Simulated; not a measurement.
The ruthenium ion Ru3+, configuration [Kr] 4d5.

All-electron calculation, Dirac Kohn-Sham, PBE, spin-unpolarised, spherical densities, point nucleus; open shells are shared between the two j in proportion to 2j + 1. Program: a radial shooting solver on a logarithmic mesh with Libxc functionals.

Energy parts (hartree):
total: -4529.47836
kinetic: 4713.70141
electron-nucleus: -10905.07308
Hartree: 1794.48246
exchange-correlation: -132.58915

Orbitals (lengths in bohr, moments of r in powers of bohr):
orbital,occ.,eigenvalue (hartree),<r>,small-component weight
1s1/2,2,-807.0775,0.03343,2.58e-02
2s1/2,2,-117.1398,0.1453,5.35e-03
2p1/2,2,-108.3349,0.1236,5.35e-03
2p3/2,4,-103.5236,0.1284,5.16e-03
3s1/2,2,-21.70438,0.4024,1.46e-03
3p1/2,2,-18.28944,0.3956,1.40e-03
3p3/2,4,-17.47283,0.4062,1.35e-03
3d3/2,4,-11.43122,0.3820,1.24e-03
3d5/2,6,-11.27208,0.3855,1.22e-03
4s1/2,2,-4.08010,1.010,3.52e-04
4p1/2,2,-3.05339,1.089,3.04e-04
4p3/2,4,-2.92511,1.118,2.91e-04
4d3/2,2,-1.38156,1.431,1.82e-04
4d5/2,3,-1.36630,1.444,1.79e-04
5s1/2,0,-1.05621,2.534,6.95e-05
5p1/2,0,-0.82174,2.900,5.46e-05
5p3/2,0,-0.80377,2.958,5.30e-05

The highest occupied level is 4d5/2 at -37.179 eV. The density falls to 0.001 e/bohr^3 at r = 3.23 bohr.

Time and hardware: the calculation behind this took 0.16 s of wall time on one thread (processor not recorded).
